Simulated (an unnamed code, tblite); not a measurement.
Removing and adding an electron: ZnMe(SeMe) (C₂H₆SeZn). The state is a singlet with charge 0. Geometry: PBE-D4/def2-SVP. The unnamed code, gas phase; energy differences of separate SCF runs; the oxidised species was run as a doublet alone; the reduced species was run as a doublet alone.

Cartesian coordinates in Å:
```
Zn 0.883 0.104 -0.401
C 1.592 1.891 -0.116
H 1.753 2.091 0.963
H 0.899 2.662 -0.510
H 2.566 2.013 -0.634
Se 0.029 -2.015 -0.734
C -1.684 -1.708 0.227
H -1.513 -1.459 1.291
H -2.243 -2.661 0.173
H -2.284 -0.917 -0.258
```

The xTB rows come from tblite. HOMO above LUMO, or a gap near zero within one spin, warns that the state may not be the lowest or that an electron is smeared out.

```json
{"level": "GFN1-xTB", "−HOMO (eV)": "10.02", "vertical IE (eV)": "13.03", "−LUMO (eV)": "5.74", "vertical EA (eV)": "2.92", "HOMO–LUMO gap (eV)": "4.28", "IE − EA (eV)": "10.10", "remarks": "–"}
{"level": "GFN2-xTB", "−HOMO (eV)": "10.01", "vertical IE (eV)": "12.75", "−LUMO (eV)": "6.12", "vertical EA (eV)": "3.67", "HOMO–LUMO gap (eV)": "3.89", "IE − EA (eV)": "9.08", "remarks": "–"}
{"level": "PBE-D4/def2-TZVP", "−HOMO (eV)": "5.19", "vertical IE (eV)": "8.31", "−LUMO (eV)": "1.45", "vertical EA (eV)": "–", "HOMO–LUMO gap (eV)": "3.75", "IE − EA (eV)": "–", "remarks": "gap within one spin near zero (+1 doublet)"}
{"level": "PBE-D4/def2-TZVPD", "−HOMO (eV)": "5.23", "vertical IE (eV)": "–", "−LUMO (eV)": "1.53", "vertical EA (eV)": "-0.19", "HOMO–LUMO gap (eV)": "3.70", "IE − EA (eV)": "–", "remarks": "HOMO above zero (-1 doublet)"}
{"level": "r2SCAN-D4/def2-TZVP", "−HOMO (eV)": "5.43", "vertical IE (eV)": "8.34", "−LUMO (eV)": "1.18", "vertical EA (eV)": "–", "HOMO–LUMO gap (eV)": "4.26", "IE − EA (eV)": "–", "remarks": "–"}
{"level": "r2SCAN-D4/def2-TZVPD", "−HOMO (eV)": "5.45", "vertical IE (eV)": "–", "−LUMO (eV)": "1.23", "vertical EA (eV)": "-0.29", "HOMO–LUMO gap (eV)": "4.22", "IE − EA (eV)": "–", "remarks": "HOMO above zero (-1 doublet)"}
{"level": "PBE0-D4/def2-TZVP", "−HOMO (eV)": "6.28", "vertical IE (eV)": "8.35", "−LUMO (eV)": "0.68", "vertical EA (eV)": "–", "HOMO–LUMO gap (eV)": "5.61", "IE − EA (eV)": "–", "remarks": "–"}
{"level": "PBE0-D4/def2-TZVPD", "−HOMO (eV)": "6.31", "vertical IE (eV)": "–", "−LUMO (eV)": "0.79", "vertical EA (eV)": "-0.31", "HOMO–LUMO gap (eV)": "5.51", "IE − EA (eV)": "–", "remarks": "HOMO above zero (-1 doublet)"}
```

   A HOMO above zero means that the electron is unbound at that level or that self-interaction error raises the level; the energy of removing that electron tells which. Raw xTB energy differences between charge states are shifted by several eV; the methods need an empirical correction for them. A negative affinity means that the extra electron isn't bound; its size then hangs on the basis.

Wall times with 10 atoms in the input: PBE0-D4/def2-TZVP single point in the unnamed code (2 runs), 4.2 to 7.5 s each on 4 threads; PBE-D4/def2-TZVP single point in the unnamed code (2 runs), 2.4 to 10 s each on 4 threads; PBE-D4/def2-TZVPD single point in the unnamed code (2 runs), 3.5 to 9.5 s each on 4 threads; r2SCAN-D4/def2-TZVP single point in the unnamed code (2 runs), 5.5 to 9 s each on 4 threads; PBE0-D4/def2-TZVPD single point in the unnamed code (2 runs), 4.6 to 23 s each on 4 threads; r2SCAN-D4/def2-TZVPD single point in the unnamed code (2 runs), 6 to 30 s each on 4 threads. They ran on Intel Xeon Platinum 8259CL. The hosts were shared with other jobs. The unnamed code was a development build.
